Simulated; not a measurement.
Input:

Input:
```yaml
crystal:
  periodic: [false, false, false]
  atoms:
    - {symbol: B, position_ang: [-0.61983440, 0.53918661, -0.87908408]}
    - {symbol: H, position_ang: [-1.31278863, 0.15274157, -1.78949853]}
    - {symbol: O, position_ang: [-0.51638791, 1.93167282, -0.84082765]}
    - {symbol: H, position_ang: [0.05269730, 2.13584912, -0.08487339]}
    - {symbol: Se, position_ang: [0.24971667, -0.60111489, 0.38224746]}
basis:
  gaussian:
    orbitals: cc-pVQZ
total_charge: -1
magnetization: {spin_polarized: false}
correlation: {method: ccsd_t, electrons: outside_noble_gas}
```

Question: What final total energy does it print?

Answer: -2501.34997 Eh (CCSD(T)/cc-pVQZ). The basis has 238 functions.

It need not be the lowest isomer of its formula. Whether it binds its extra electron was not tested at this geometry.
